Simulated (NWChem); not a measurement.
InH₃SF₂; SMILES of its parts S.[F][InH][F]

```xyz
7

In    -0.2566     0.5935     0.0000
H     -1.7122     1.4876     0.0000
F      0.9572     0.2857     1.5707
F      0.9572     0.2857    -1.5707
S     -0.1257    -2.1774     0.0000
H      0.7076    -1.6879     0.9838
H      0.7076    -1.6879    -0.9838
```
Atoms are numbered in this order, from 1.

Level: PBE-D3(BJ)/def2-SVP with def2 effective core potentials on In (NWChem), optimised geometry, unscaled harmonic frequencies. def2 effective core potentials on In; no spin-orbit coupling.

```json
[
 {"frequency (cm⁻¹)": "41", "IR intensity (km/mol)": "0.0"},
 {"frequency (cm⁻¹)": "138", "IR intensity (km/mol)": "35.2"},
 {"frequency (cm⁻¹)": "149", "IR intensity (km/mol)": "25.2"},
 {"frequency (cm⁻¹)": "177", "IR intensity (km/mol)": "19.9"},
 {"frequency (cm⁻¹)": "359", "IR intensity (km/mol)": "0.3"},
 {"frequency (cm⁻¹)": "377", "IR intensity (km/mol)": "95.0"},
 {"frequency (cm⁻¹)": "405", "IR intensity (km/mol)": "70.2"},
 {"frequency (cm⁻¹)": "501", "IR intensity (km/mol)": "0.2"},
 {"frequency (cm⁻¹)": "520", "IR intensity (km/mol)": "120.1"},
 {"frequency (cm⁻¹)": "563", "IR intensity (km/mol)": "62.1"},
 {"frequency (cm⁻¹)": "577", "IR intensity (km/mol)": "40.1"},
 {"frequency (cm⁻¹)": "1169", "IR intensity (km/mol)": "4.3"},
 {"frequency (cm⁻¹)": "1816", "IR intensity (km/mol)": "76.9"},
 {"frequency (cm⁻¹)": "2460", "IR intensity (km/mol)": "82.0"},
 {"frequency (cm⁻¹)": "2466", "IR intensity (km/mol)": "58.7"}
]
```

```yaml
zero_point_energy: 16.7 kcal/mol
thermal correction to the enthalpy at 298.15 K (with zero-point energy): 22.0 kcal/mol
heat capacity Cv: 23.1 cal/(mol K)
entropy at 298.15 K and 1 atm (symmetry number 1): 87.8 cal/(mol K)
```

Rigid rotor and harmonic oscillator; modes under 100 cm⁻¹ make the entropy uncertain.
